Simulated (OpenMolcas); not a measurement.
## Au3+ in a ligand field

Au3+ with 6 ligands (cyanide (C-bound)) in octahedral coordination (Oh) at 2.23 Å. A charge of +0.5 e stands 2.8 Å behind each ligand. Ligand basis ANO-RCC-VDZP.

| Property | Result |
| --- | --- |
| Program | OpenMolcas 26.06 |
| Method | SS-CASPT2, IPEA 0.25 Eh, imaginary shift 0.1 Eh (closed shells correlated: 5s 5p and the ligand valence shells) |
| Basis | ANO-RCC-VTZP [8s7p5d3f1g] |
| Scalar Hamiltonian | DKH2, point nucleus |
| Active space | 8 electrons in 5 orbitals (5d) |
| State averaging | 2S+1 = 3 even, 10 roots; 2S+1 = 1 even, 15 roots |
| Spin-orbit coupling | RASSI with atomic mean-field integrals over the reference wave functions |

The lowest spin-free states (labels of O, the rotations of Oh), above the lowest:

```tsv
State	Degeneracy	E (cm-1)
3A2	1	0
1E	2	3810
2S+1 = 1	1	9970
3T2	3	41930
2S+1 = 1	3	44210
2S+1 = 1	3	45830
3T1	3	46610
3T1	3	86570
2S+1 = 1	3	90220
1E	2	90280
2S+1 = 1	1	101140
```

The lowest levels with spin-orbit coupling:

| E (cm-1) | Degeneracy | 2S+1 |
| --- | --- | --- |
| 0 | 3 | 3 |
| 3760 | 2 | 1 |
| 9980 | 1 | 1 |
| 38980 | 3 | 3 (82 %) |
| 39000 | 2 | 3 |
| 40510 | 3 | 3 (65 %) |
| 45650 | 1 | 3 |
| 46880 | 3 | 3 (54 %) |
| 48030 | 3 | 1 (55 %) |
| 49200 | 3 | 3 (81 %) |
| 49210 | 1 | 3 |
| 49710 | 2 | 3 |
| 50010 | 3 | 3 (73 %) |
| 81750 | 1 | 3 (87 %) |
| 86590 | 3 | 3 |
| 87840 | 3 | 3 (58 %) |
| 88460 | 2 | 3 (64 %) |
| 94670 | 2 | 1 (62 %) |
| 95230 | 3 | 1 (58 %) |
| 106030 | 1 | 1 (86 %) |

Powder χT (cm3 K/mol): 1.21 at 2 K, 1.21 at 10 K, 1.21 at 50 K, 1.21 at 100 K, 1.22 at 200 K, 1.22 at 300 K. The effective moment at 300 K is 2.828 √(χT) = 3.12 μB.

The lowest level has 2S+1 = 3, for which the spin-only value is χT = S(S+1) / 2 = 1.000 cm3 K/mol (g = 2). The computed 1.218 at 300 K differs by +0.218, through orbital momentum, spin-orbit coupling and any other state in reach.

Roots that are degenerate in the reference are averaged as groups; the widest CASPT2 spread within a group is 1100 cm-1 (the 3-fold group of multiplicity 1 near 44200 cm-1 above the lowest state of its run). Shifts and gaps below about the spread of the groups concerned are not significant. Over all roots computed the reference weight is 0.52 to 0.55; a low but even weight reflects the number of correlated electrons. Real 4d8 and 5d8 ions are as a rule square planar and diamagnetic. The least metal-like active orbital is 69 % on the metal (Löwdin) and no ligand orbital is active, so the numbers are rough. Ligand-to-metal charge-transfer states are missing. With cyanide B can be far above the real value. With no ligand orbital active B as a rule stays too high, so bands that hang on it stand too high and its fall with covalency is understated. With one d shell and no ligand orbital active, 10Dq can be off by a tenth or more. No π* orbital is active, which lowers the field, and the bond length is a model value, so 10Dq can be off either way by tens of per cent, and charge-transfer states below the high d-d states are missing. No measured value stands beside these numbers; the geometry was imposed, not optimised, and the real ion may take another.

Run time: the OpenMolcas run behind this (13 atoms in its input) took 8.3 min (wall time) on one thread of Arm Neoverse V1. Command: `OMP_NUM_THREADS=1 MOLCAS_MEM=2457 MOLCAS_PROJECT=a pymolcas a.inp > a.log`. The host was shared with other jobs, which can slow a run.
